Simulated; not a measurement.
Results of a calculation; reference values are marked as such.
The mean radii <r> (bohr) of the occupied orbitals of an atom or ion are listed with their occupations. Level of theory: scalar-relativistic Kohn-Sham, PBE, spin-polarised, spherical densities, point nucleus (a radial shooting solver on a logarithmic mesh with Libxc functionals).

| orbital | occ. | <r> |
|---|---|---|
| 1s down | 1 | 0.01100 |
| 1s up | 1 | 0.01100 |
| 2s up | 1 | 0.04617 |
| 2s down | 1 | 0.04617 |
| 2p up | 3 | 0.04521 |
| 2p down | 3 | 0.04521 |
| 3s up | 1 | 0.1199 |
| 3s down | 1 | 0.1199 |
| 3p up | 3 | 0.1279 |
| 3p down | 3 | 0.1279 |
| 3d up | 5 | 0.1173 |
| 3d down | 5 | 0.1173 |
| 4s up | 1 | 0.2566 |
| 4s down | 1 | 0.2566 |
| 4p up | 3 | 0.2835 |
| 4p down | 3 | 0.2835 |
| 4d up | 5 | 0.2927 |
| 4d down | 5 | 0.2927 |
| 4f up | 7 | 0.2806 |
| 4f down | 7 | 0.2806 |
| 5s up | 1 | 0.5143 |
| 5s down | 1 | 0.5143 |
| 5p up | 3 | 0.5894 |
| 5p down | 3 | 0.5895 |
| 5d up | 5 | 0.6747 |
| 5d down | 5 | 0.6745 |
| 6s up | 1 | 1.112 |
| 6s down | 1 | 1.105 |
| 6p up | 3 | 1.431 |
| 6p down | 3 | 1.412 |
| 5f up | 7 | 0.9061 |
| 5f down | 7 | 0.8961 |
| 6d up | 5 | 2.678 |

Name the element and its charge. Open shells, if any, are filled with parallel spins first.

Answer. Z = 105, dubnium, charge 0: Db in [Rn] 5f14 6d5. The 1s radius gives Z: for a bare nucleus <r> = (2 gamma + 1)/(2Z) with gamma = sqrt(1 - (Z/c)^2), 0.01088 bohr for Z = 105, and screening makes it slightly larger (0.01100 here). The occupations add up to 105, and the charge is Z minus that.

Run time: the run behind this took 0.31 s on one thread (processor not recorded).
